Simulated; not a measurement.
Species: S3+. Configuration: [He] 2s2 2p5.75 3s2 3p1 3d0.25 (fractional occupations, a model configuration). Calculated with a radial shooting solver on a logarithmic mesh with Libxc functionals: scalar-relativistic Kohn-Sham, PBE, spin-unpolarised, spherical densities, finite nucleus; Fermi nuclear charge, rms radius 3.2611 fm.

Unscreened Slater integrals over Kohn-Sham orbitals (eV). Empty in this configuration: 4s.

F0(3d,3d): 12.716
F2(3d,3d): 6.2937
F4(3d,3d): 4.0096
F0(3d,3p): 13.720
F2(3d,3p): 6.7985
G1(3d,3p): 8.5272
G3(3d,3p): 5.2138
F0(3d,3s): 14.205
G2(3d,3s): 6.5201
F0(3d,2p): 17.035
F2(3d,2p): 2.6021
G1(3d,2p): 1.6102
G3(3d,2p): 0.90492
F0(3d,4s): 8.4858
G2(3d,4s): 1.4245
F0(3p,3p): 15.040
F2(3p,3p): 7.7002
F0(3p,3s): 15.650
G1(3p,3s): 10.495
F0(3p,2p): 20.304
F2(3p,2p): 3.7730
G0(3p,2p): 1.5481
G2(3p,2p): 1.5573
F0(3p,4s): 8.7650
G1(3p,4s): 0.89025
F0(3s,3s): 16.349
F0(3s,2p): 21.604
G1(3s,2p): 1.7352
F0(3s,4s): 8.8843
G0(3s,4s): 0.62477
F0(2p,2p): 57.150
F2(2p,2p): 26.494
F0(2p,4s): 9.9763
G1(2p,4s): 0.37866
F0(4s,4s): 7.0865

Derived for the open shells (J is the average intra-shell exchange parameter used in DFT+U). 2p: J = F2/5 = 5.299 eV. 3p: J = F2/5 = 1.540 eV. 3d: Racah B = F2/49 - 5 F4/441 = 0.08298 eV, C = 35 F4/441 = 0.3182 eV, C/B = 3.83, F4/F2 = 0.637, J = (F2 + F4)/14 = 0.7360 eV.

The calculation behind this needed 0.11 s on one thread of Arm Neoverse N1. The host was shared, so the time is rough.
